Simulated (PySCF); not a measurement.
Work out the structure from these simulated measurements.

Formula: C6H9NS.

| Quantity | Value |
| --- | --- |
| 13C NMR | chemical shifts (computed TMS as zero) by class: 284.8 (1 C), 177.9 (1 C), 58.1 (1 C), 56.4 (1 C), 53.5 (1 C), 34.9 (1 C) ppm [GIAO PBE0/pcSseg-1] |
| Dipole | 3.28 D [PBE0/def2-SVPD] |
| Polarisability | 97.2 au [PBE0/def2-SVPD] |
| UV, first state | lowest singlet excitation: 2.45 eV (506 nm, f = 0.000) [TDDFT PBE0/def2-SVPD] |
| NMR, other nuclei | isotropic shieldings of nuclei other than C and H, by class: -86 (1 N), -448 (1 S) ppm [GIAO PBE0/pcSseg-1] |
| Triplet | lowest triplet excitation (Tamm–Dancoff): 1.99 eV [TDA PBE0/def2-SVPD] |
| Rotational structure | rotational constants A, B, C: 3.692, 0.993, 0.896 GHz [GFN2-xTB] |
| UV, strongest line | among the 6 lowest singlet transitions: S5 at 5.50 eV (225 nm, f = 0.247) [TDDFT PBE0/def2-SVPD] |

The electronic properties come from PySCF, for the isolated species, density fitting. Levels stand in brackets. One conformer (not necessarily the lowest) at the GFN2-xTB geometry, without solvent, vibrations or thermal averaging. NMR classes are plain means over equivalent atoms (diastereotopic ones count apart unless rotation or inversion swaps them), as if these changed places fast.

Question: What is the compound? Reason from the data.

Answer: Numbering: `[H]/[N:1]=[CH:2]\[C@H:3]1[CH2:4][CH2:5][C:6](=[S:7])[CH2:8]1`. Its formula, C6H9NS, gives 3 degrees of unsaturation: 1 ring and 2 π bonds in the structure found. 6 carbons fall into 6 classes; from least to most shielded: thiocarbonyl carbon [C6] (284.8 ppm), imine carbon [C2] (177.9 ppm), ring CH2 carbon [C8] (58.1 ppm), sp3 CH carbon [C3] (56.4 ppm), ring CH2 carbon [C5] (53.5 ppm), ring CH2 carbon [C4] (34.9 ppm). The other shieldings belong to: -86 ppm, imine nitrogen [N1]; -448 ppm, thiocarbonyl sulfur [S7]. S1 is mainly HOMO→LUMO (weight 0.99); the largest Löwdin shares of the orbital it empties are 0.75 on the thiocarbonyl sulfur, 0.13 on the thiocarbonyl carbon and 0.04 on each of 2 atoms of one kind (ring CH2 carbon), of the orbital it fills 0.38 on the thiocarbonyl carbon, 0.38 on the thiocarbonyl sulfur and 0.06 on each of 2 atoms of one kind (ring CH2 carbon). The optimised geometry has point group C1 and is an asymmetric top. Structure: `[H]/N=C\[C@H]1CCC(=S)C1`. Computed isomers that give other values at the same levels: `CC(C)c1ccsn1` (13C chemical shifts (computed TMS as zero) by class: 180.5 (1 C), 159.1 (1 C), 123.0 (1 C), 37.8 (1 C), 25.6 (2 C) ppm); `CSc1cccn1C` (rotational constant A: 3.027 GHz; this holds for the one conformer computed); `[H]/N=C\[C@]12C[C@](S)(C1)C2` (13C chemical shifts (computed TMS as zero) by class: 173.7 (1 C), 56.7 (3 C), 43.6 (1 C), 41.4 (1 C) ppm). The assignments are read from this structure; whether some other isomer fits the data as well wasn't checked. The mirror image fits equally.

Cost: 5 timed runs behind this (inputs of 17 atoms) needed 30 to 53 s of wall time each (median 31 s), on one thread of Arm Neoverse V1 (where recorded). Of these: PBE0/pcSseg-1 NMR shielding (3 runs), 30 to 31 s each; TDDFT PBE0/def2-SVPD, 39 s. Each time covers all that its run computed. Some hosts were shared with other jobs, which can slow a run.
